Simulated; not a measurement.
CoC₄O₄, that is [Co(CO)4]- with one electron fewer. Total charge 0; doublet. Geometry r2SCAN-D4/def2-SVPD, that of the charge -1 singlet; atoms count from 1.

```xyz
9

Co    0.001    0.000    0.001
C    -1.205   -0.710    1.066
O    -2.007   -1.181    1.772
C     0.946    1.186    0.893
O     1.572    1.974    1.485
C    -0.805    0.786   -1.351
O    -1.341    1.307   -2.248
C     1.066   -1.262   -0.606
O     1.772   -2.100   -1.011
```

**Question.** Estimate the Mulliken populations from the PBE0/def2-TZVPD orbitals of the program.

**Answer.** 
```json
{"atom": "Co1", "charge (e)": "0.29", "spin (α − β)": "1.01", "d electrons": "7.51"}
{"atom": "C2", "charge (e)": "0.11", "spin (α − β)": "-0.02", "d electrons": "–"}
{"atom": "O3", "charge (e)": "-0.18", "spin (α − β)": "0.02", "d electrons": "–"}
{"atom": "C4", "charge (e)": "0.11", "spin (α − β)": "-0.02", "d electrons": "–"}
{"atom": "O5", "charge (e)": "-0.18", "spin (α − β)": "0.02", "d electrons": "–"}
{"atom": "C6", "charge (e)": "0.11", "spin (α − β)": "-0.02", "d electrons": "–"}
{"atom": "O7", "charge (e)": "-0.18", "spin (α − β)": "0.01", "d electrons": "–"}
{"atom": "C8", "charge (e)": "0.11", "spin (α − β)": "-0.02", "d electrons": "–"}
{"atom": "O9", "charge (e)": "-0.18", "spin (α − β)": "0.02", "d electrons": "–"}
```
Mulliken values and Mayer orders depend strongly on the basis. With diffuse functions, as here, like atoms can get unlike values, and bond orders can come out too low or too high.

**Question.** Where does the spin sit?

**Answer.** Summed by element: Co 1.01, C -0.08, O 0.07, of 1 unpaired in all. Largest on single atoms: Co1 1.01, C4 -0.02, C8 -0.02.

**Question.** And the Mayer bond orders between bonded heavy atoms (over 0.3)?

**Answer.** Co1–C2 1.05 (1.76 Å); Co1–C4 1.04 (1.76 Å); Co1–C6 1.06 (1.76 Å); Co1–C8 1.05 (1.76 Å); C2–O3 2.17 (1.17 Å); C4–O5 2.17 (1.17 Å); C6–O7 2.17 (1.17 Å); C8–O9 2.17 (1.17 Å).
